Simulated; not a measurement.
Cartesian coordinates in Å:
```
Si 1.6598 -1.2777 -0.0696
O 0.4293 -0.6879 0.8487
C -0.8543 -0.4208 0.3185
Sn -1.1197 1.7016 -0.0605
H 2.7993 -1.4925 0.8502
H 1.2547 -2.5554 -0.7195
H 2.0366 -0.3172 -1.1437
H -1.0458 -0.9849 -0.6027
H -1.6012 -0.7369 1.0505
H -2.6503 1.9782 -0.7726
H -1.0156 2.5489 1.4167
H 0.1072 2.2445 -1.1162
```

The species carries charge 0 and has multiplicity 1. Sn takes the def2 core potential.

Task: List the PBE0/def2-TZVPP orbital energies in eV (the Gaussian-basis code of the program). (An estimate is asked.)

Result: the program gave: Occupied: -1803.01, -522.93, -279.84, -145.28, -139.76, -99.97, -99.92, -99.92, -94.38, -94.37, -94.36, -28.69, -28.17, -28.16, -28.10, -28.03, -28.03, -19.16, -15.46, -14.30, -13.02, -12.82, -11.46, -10.01, -9.49, -9.22, -9.07, -8.84, -7.30. Lowest empty: -0.04, 0.30, 0.75, 0.97, 1.15, 1.71, 1.87, 1.98.
